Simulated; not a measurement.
Polarisabilities and homonuclear dispersion coefficients (atomic units). All-electron calculation, scalar-relativistic Kohn-Sham, LDA (Slater exchange, Perdew-Wang correlation), spin-polarised, spherical densities, finite nucleus; open shells are filled with parallel spins first (spin-orbit coupling, left out, can overturn this in heavy ions); Fermi nuclear charge, rms radius of each element as measured or else 0.836 A^(1/3) + 0.57 fm. Program: a radial shooting solver on a logarithmic mesh with Libxc functionals. Response by self-consistent Sternheimer equations with the Hartree and adiabatic LDA kernel, the relativistic mass of each level held fixed and spin-orbit coupling left out. For heavy and open-shell atoms this level of theory can miss by tens of per cent. "Uncoupled" leaves out the induced potential. Quadrupole and octupole values are given only where no p, d or f shell is open.

\begin{tabular}{lrrrrrrrr}
species & configuration & alpha1 (bohr^3) & alpha1, uncoupled & alpha2 (bohr^5) & alpha3 (bohr^7) & C6 & C8 & recommended alpha1 \\ \hline
Hs & [Rn] 5f14 6d6 7s2 & 45.79 & 97.05 & - & - & 574.5 & - & 36 +/- 4 \\
Cd & [Kr] 4d10 5s2 & 44.67 & 84.80 & 404.7 & 6853 & 395.8 & 19540 & 46 +/- 2 \\
Ni+ & [Ar] 3d9 & 9.239 & 12.55 & - & - & 32.45 & - & - \\
He+ & 1s1 & 0.3265 & 0.3241 & 0.3145 & 0.7735 & 0.1251 & 0.6818 & - \\
Re & [Xe] 4f14 5d5 6s2 & 58.93 & 119.6 & - & - & 683.3 & - & 62 +/- 3 \\
Tl3+ & [Xe] 4f14 5d10 & 5.379 & 8.719 & 21.24 & 80.66 & 31.65 & 459.9 & - \\
\end{tabular}

Recommended values: Schwerdtfeger and Nagle, table of static dipole polarisabilities (2023 update), measured or computed.

Run times: 6 timed runs behind this took 0.06 to 2.3 s of wall time each (median 1.3 s), on one thread (processor not recorded).
